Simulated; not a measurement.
The nobelium ion No0.5+, configuration [Rn] 5f14 7s(up 0.75, down 0.75) (fractional occupations, a model configuration). Calculated with a radial shooting solver on a logarithmic mesh with Libxc functionals: scalar-relativistic Kohn-Sham, r2SCAN, spin-polarised, spherical densities, finite nucleus; meta-GGA in the generalised Kohn-Sham scheme; Fermi nuclear charge, rms radius 5.9 fm (estimated from 0.836 A^(1/3) + 0.57 fm).

X-ray form factor f0, the Fourier transform of the density (f0(0) = 101.5):

sin(theta)/lambda (1/angstrom),f0 (electrons)
0.05,100.196
0.1,96.872
0.15,92.518
0.2,87.727
0.25,82.800
0.3,77.961
0.4,69.147
0.5,61.818
0.6,55.820
0.8,46.670
1,40.018
1.25,33.774
1.5,28.771
2,20.995

Run time: the run behind this needed 0.46 s (wall time) on one thread (processor not recorded).
